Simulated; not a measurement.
Results of a calculation; reference values are marked as such.
Isoelectronic series with 48 electrons, all held in the configuration [Kr] 4d10 4f2, which need not be the ground one along the series. Level of theory: scalar-relativistic Kohn-Sham, r2SCAN, spin-unpolarised, spherical densities, finite nucleus; meta-GGA in the generalised Kohn-Sham scheme; Fermi nuclear charge, rms radius of each element as measured or else 0.836 A^(1/3) + 0.57 fm (a radial shooting solver on a logarithmic mesh with Libxc functionals). Total energies (hartree) and mean radii <r> (bohr) (* marks an orbital that is empty in some or all of the ions):

| ion | E (hartree) | 5d* | 5p* | 5s* | 4f | 4d | 4p | 4s |
|---|---|---|---|---|---|---|---|---|
| Re27+ | -16356.2184 | 0.8691 | 0.8200 | 0.7766 | 0.4330 | 0.4470 | 0.4377 | 0.4196 |
| Ir29+ | -17420.2856 | 0.8237 | 0.7804 | 0.7396 | 0.4110 | 0.4276 | 0.4200 | 0.4025 |
| Au31+ | -18524.6130 | 0.7829 | 0.7445 | 0.7057 | 0.3913 | 0.4098 | 0.4037 | 0.3866 |
| Tl33+ | -19670.0849 | 0.7462 | 0.7118 | 0.6746 | 0.3736 | 0.3935 | 0.3885 | 0.3717 |
| Bi35+ | -20857.6537 | 0.7128 | 0.6819 | 0.6460 | 0.3575 | 0.3784 | 0.3744 | 0.3578 |
| At37+ | -22088.4214 | 0.6824 | 0.6543 | 0.6195 | 0.3428 | 0.3645 | 0.3612 | 0.3446 |
| Fr39+ | -23363.0931 | 0.6545 | 0.6288 | 0.5948 | 0.3293 | 0.3515 | 0.3488 | 0.3323 |
| Ac41+ | -24683.6965 | 0.6288 | 0.6052 | 0.5718 | 0.3170 | 0.3394 | 0.3372 | 0.3206 |
| Pa43+ | -26050.9307 | 0.6051 | 0.5833 | 0.5503 | 0.3055 | 0.3281 | 0.3263 | 0.3095 |
| Np45+ | -27466.2989 | 0.5831 | 0.5628 | 0.5301 | 0.2949 | 0.3176 | 0.3160 | 0.2990 |
| Am47+ | -28930.7058 | 0.5627 | 0.5437 | 0.5111 | 0.2850 | 0.3076 | 0.3062 | 0.2890 |
| Bk49+ | -30447.9819 | 0.5436 | 0.5257 | 0.4932 | 0.2758 | 0.2983 | 0.2970 | 0.2794 |
| Es51+ | -32017.7808 | 0.5258 | 0.5089 | 0.4763 | 0.2671 | 0.2895 | 0.2883 | 0.2703 |
| Md53+ | -33642.7650 | 0.5091 | 0.4930 | 0.4602 | 0.2590 | 0.2811 | 0.2800 | 0.2616 |

Timing: 14 timed runs behind this took 0.13 to 0.14 s of wall time each (median 0.13 s), on one thread (processor not recorded).
